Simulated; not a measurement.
Dy IV, configuration [Kr] 4d10 4f9 5s2 5p5.5 6p0.5 (fractional occupations, a model configuration). Calculated with a radial shooting solver on a logarithmic mesh with Libxc functionals: Dirac Kohn-Sham, exchange-only B88, spin-unpolarised, spherical densities, finite nucleus; open shells are shared between the two j in proportion to 2j + 1; Fermi nuclear charge, rms radius 5.2218 fm.

Unscreened Slater integrals over Kohn-Sham orbitals (cm^-1). Large and small components are both included.

integral,value
"F0(6p3/2,6p3/2)",54005
"F2(6p3/2,6p3/2)",29700
"F0(6p3/2,6p1/2)",55188
"G2(6p3/2,6p1/2)",30042
"F0(6p3/2,4f7/2)",71244
"F2(6p3/2,4f7/2)",10413
"G2(6p3/2,4f7/2)",2878.6
"G4(6p3/2,4f7/2)",2623.6
"F0(6p3/2,4f5/2)",71306
"F2(6p3/2,4f5/2)",10276
"G2(6p3/2,4f5/2)",2833.4
"G4(6p3/2,4f5/2)",2581.9
"F0(6p1/2,6p1/2)",56497
"F0(6p1/2,4f7/2)",74239
"G4(6p1/2,4f7/2)",2844.2
"F0(6p1/2,4f5/2)",74307
"G2(6p1/2,4f5/2)",3076.3
"F0(4f7/2,4f7/2)",253550
"F2(4f7/2,4f7/2)",119160
"F4(4f7/2,4f7/2)",74483
"F6(4f7/2,4f7/2)",53505
"F0(4f7/2,4f5/2)",255260
"F2(4f7/2,4f5/2)",120030
"F4(4f7/2,4f5/2)",75040
"G2(4f7/2,4f5/2)",119730
"G4(4f7/2,4f5/2)",74866
"G6(4f7/2,4f5/2)",53786
"F0(4f5/2,4f5/2)",257000
"F2(4f5/2,4f5/2)",120920
"F4(4f5/2,4f5/2)",75618

Timing: the run behind this took 0.16 s (wall time) on one thread of Arm Neoverse V2. The host was shared with other jobs, which can slow a run.
